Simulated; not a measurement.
Reaction (substitution at a C–B bond): `CB([SiH3])Cl` + `[CH3][Ge]([NH2])([OH])[F]` → `C[O][Ge]([CH3])([NH2])[F]` + `[SiH3]BCl`

Isolated molecules relaxed with PBE0-D4/def2-TZVP; ΔE leaves out vibrations. CCSD(T)/CBS is the MP2 limit (def2-TZVPP, def2-QZVPP) plus CCSD(T) − MP2 in def2-TZVPP, frozen cores. This one scheme is used for every species. For Ge outer-core shells are correlated without core-valence functions, which leaves a few kJ/mol of doubt a bond. Scalar relativity is left out up to krypton. Each species was taken in one conformer, which may not be the lowest.

`CB([SiH3])Cl`:

Z-matrix (Å, degrees):
```
C
B 1 1.552
H 1 1.095 2 111.1
H 1 1.099 2 107.6 3 -114.2
H 1 1.091 2 114.7 3 125.2
Si 2 2.026 1 124.7 3 45.7
Cl 2 1.759 1 119.5 3 -134.8
H 6 1.490 2 108.9 1 -113.3
H 6 1.489 2 110.6 1 128.1
H 6 1.490 2 112.4 1 6.5
```

`[CH3][Ge]([NH2])([OH])[F]`:

Z-matrix (Å, degrees):
```
C
Ge 1 1.927
H 1 1.090 2 109.4
H 1 1.091 2 109.9 3 -119.4
H 1 1.090 2 110.2 3 119.9
N 2 1.802 1 113.9 3 171.3
O 2 1.769 1 115.4 3 -62.3
F 2 1.746 1 106.9 3 50.8
H 6 1.008 2 116.7 1 148.4
H 6 1.007 2 117.6 1 12.3
H 7 0.961 2 111.6 1 96.3
```

`C[O][Ge]([CH3])([NH2])[F]`:

Z-matrix (Å, degrees):
```
C
O 1 1.410
H 1 1.098 2 112.0
H 1 1.092 2 107.8 3 -118.6
H 1 1.095 2 112.0 3 122.1
Ge 2 1.761 1 120.1 3 -65.7
N 6 1.806 2 103.6 1 -168.2
C 6 1.927 2 115.5 1 65.8
F 6 1.753 2 104.9 1 -50.0
H 7 1.009 6 116.0 2 172.7
H 7 1.010 6 114.2 2 43.4
H 8 1.090 6 109.9 2 59.1
H 8 1.090 6 109.8 2 -61.4
H 8 1.091 6 109.8 2 179.2
```

`[SiH3]BCl`:

```xyz
7

Si   -0.403   -0.647   -0.414
B     0.531    0.922    0.443
Cl    1.031    0.884    2.108
H    -1.737   -0.201   -0.906
H    -0.584   -1.793    0.514
H     0.387   -1.094   -1.596
H     0.775    1.929   -0.150
```

```
                    species  CCSD(T)/CBS(def2) energy (Eh)
             `CB([SiH3])Cl`                     -815.34368
`[CH3][Ge]([NH2])([OH])[F]`                    -2347.55321
`C[O][Ge]([CH3])([NH2])[F]`                    -2386.79276
                `[SiH3]BCl`                     -776.06195
```

**Question.** Work out ΔE.

**Answer.** ΔE = (-2386.79276) + (-776.06195) − (-815.34368) − (-2347.55321) = 0.04218 Eh = +1.15 eV.

Largest T1 diagnostic among the species: 0.014.

In def2-TZVPP, CCSD(T) changes the Hartree–Fock value by +0.11 eV (the triples alone add +0.01 eV) and MP2 changes it by +0.18 eV.

Wall times of runs on species here (7 to 14 atoms): PBE0-D4/def2-TZVPP single point (4 runs), 2.1 to 6.5 s each on 2 to 4 threads, plus one NVIDIA H100 GPU for one of the runs; MP2/def2-QZVPP single point (3 runs), 4.5 to 53 s each on 2 to 4 threads, plus one NVIDIA H100 GPU for one of the runs; PBE0-D4/def2-TZVP relaxation (4 runs), 20 s to 4.2 min each on 2 to 4 threads, plus one NVIDIA H100 GPU for one of the runs; PBE0-D4/def2-TZVP vibrational analysis (2 runs), 48 s to 7.9 min each on 2 threads. They ran on AMD EPYC 7R13 or Arm Neoverse V2 (where recorded). Some hosts and some GPUs were shared with other jobs. The program was a development build.
